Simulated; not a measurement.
Two isomers of CH6BClSn: A = `C[BH][SnH2][Cl]`, B = `B[CH2][SnH2][Cl]`.

Isolated molecules relaxed with PBE0-D4/def2-TZVP; ΔE leaves out vibrations. CCSD(T)/CBS is the MP2 limit (def2-TZVPP, def2-QZVPP) plus CCSD(T) − MP2 in def2-TZVPP, frozen cores. DFT in def2-TZVPP. B3LYP here is the variant with VWN-RPA as its local correlation; programs differ in this. def2 core potentials past Kr. For Sn outer-core shells are correlated without core-valence functions, which leaves a few kJ/mol of doubt a bond. One conformer a species, not always the lowest.

A:

Z-matrix (Å, degrees):
```
C
B 1 1.545
H 1 1.091 2 117.3
H 1 1.106 2 102.9 3 116.4
H 1 1.093 2 113.6 3 -130.5
Sn 2 2.255 1 122.7 3 -19.5
H 2 1.196 1 120.5 3 164.1
Cl 6 2.351 2 108.2 1 -167.2
H 6 1.710 2 115.9 1 -50.8
H 6 1.711 2 115.0 1 76.8
```

B:

```xyz
10

B     0.5334   -1.2679    0.7724
C     0.6113    0.2484    0.8165
Sn   -0.8045    0.6485   -0.7962
Cl    0.5208    1.2615   -2.6151
H     1.2115   -1.8878    0.0032
H    -0.2815   -1.8526    1.4300
H     1.5098    0.7380    0.4385
H     0.1857    0.7729    1.6727
H    -1.7455    2.0100   -0.3998
H    -1.7411   -0.6709   -1.3221
```

Q: Which is lower in electronic energy at CCSD(T)/CBS, and by how much? (An estimate is asked.)

A: The calculation gave: B, by 4.4 kcal/mol.

Q: Give E(B) − E(A) in kcal/mol with B2PLYP, HF/def2-TZVPP, B3LYP, CCSD/def2-TZVPP, ωB97M-V, PBE0-D4, MP2/def2-TZVPP. (An estimate is asked.)

A: the program gave: B2PLYP -3.6, HF/def2-TZVPP -2.0, B3LYP -2.2, CCSD/def2-TZVPP -3.7, ωB97M-V -3.7, PBE0-D4 -2.6, MP2/def2-TZVPP -5.8. None reverses the order clearly.

Largest T1 diagnostic: 0.012.

In def2-TZVPP, CCSD(T) changes the Hartree–Fock value by −2.5 kcal/mol (the triples alone add −0.7 kcal/mol) and MP2 changes it by −3.9 kcal/mol. The D4 term adds −0.8 kcal/mol with B3LYP and −0.4 kcal/mol with PBE0; it sums over pairs of atoms, weighted by their polarisabilities, and B3LYP, whose exchange is more repulsive, gets the larger term.

Wall times of runs on species here (10 atoms): PBE0-D4/def2-TZVPP single point (2 runs), 1.6 to 3.1 s each; B97M-V/def2-TZVPP single point, 3.8 s; wB97M-V/def2-TZVPP single point (2 runs), 5.5 to 12 s each; PBE0-D4/def2-TZVP relaxation (2 runs), 45 to 66 s each; PBE0-D4/def2-TZVP vibrational analysis, 73 s; CCSD(T)/def2-TZVPP single point (2 runs), 38 s to 2.7 min each. They ran on 4 threads of Arm Neoverse V1 or Intel Xeon 6975P-C. The hosts were shared, and the program was a development build.
